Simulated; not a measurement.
**Reading a saddle point**

A first-order saddle point of CH$_{9}$NOSi, closed shell, PBE0-D4/def2-TZVP, with one imaginary mode of 1257i cm⁻¹:

Si1  (-1.073, 0.513, 0.173)
O2  (0.530, -0.158, 0.922)
C3  (1.663, -0.459, 0.125)
H4  (-1.905, 0.288, 1.377)
H5  (-1.661, 1.597, -0.670)
N6  (-1.107, -0.717, -1.032)
H7  (0.441, 0.984, 1.139)
H8  (-0.155, 1.845, 0.905)
H9  (2.000, 0.425, -0.430)
H10  (1.411, -1.237, -0.596)
H11  (2.467, -0.803, 0.778)
H12  (-1.697, -0.590, -1.837)
H13  (-0.913, -1.688, -0.854)
(Å)

Computed with an electronic-structure code (basis: def2-TZVPP and def2-QZVPP); correlated methods freeze the cores. Extrapolation: Hartree–Fock as exp(−7.88 √X), correlation as X^−2.97.

Task: Which contacts change along the imaginary mode, and what lies on either side? (Judge from chemistry; the calculation decides.)

Result: The calculation gives: The step is CH₇NOSi ([CH3][O][SiH2][NH2]) + H₂ → SiNH₅ ([NH2][SiH3]) + CH₄O ([CH3][OH]), with the molecules in contact on both sides. Shortening one way: Si1–H8, O2–H7; lengthening the same way: Si1–O2, H7–H8.
```csv
pair,one side (Å),saddle (Å),other side (Å)
Si1–H8,4.59,1.78,1.49
O2–H7,2.51,1.17,0.96
Si1–O2,1.65,1.89,3.10
H7–H8,0.75,1.07,3.27
```

Task: Which side is lower, and how far does the saddle lie above each? (To be estimated.)

Result: Computed: The side with Si1–O2, H7–H8 short is lower by 18.77 kcal/mol; the saddle lies 54.90 kcal/mol above it and 36.13 kcal/mol above the other (CCSD(T) at an estimated basis limit (MP2 extrapolated from triple and quadruple zeta, plus CCSD(T) − MP2 in triple zeta); electronic energies).

No T1 diagnostic of these runs exceeds 0.012.

Labels in which every atom is bracketed show which atoms are joined, not bond orders.

For scale, one of the runs: CCSD(T)/def2-TZVPP, 261 basis functions, launched by `dft run in.yaml --threads 4 --pin off --events-out ev --progress --plain --max-ram 9574MiB`. Time: 3.4 min of wall clock on 4 CPU threads of an Intel Xeon; the host was shared. Peak host memory: 6.3 GiB.
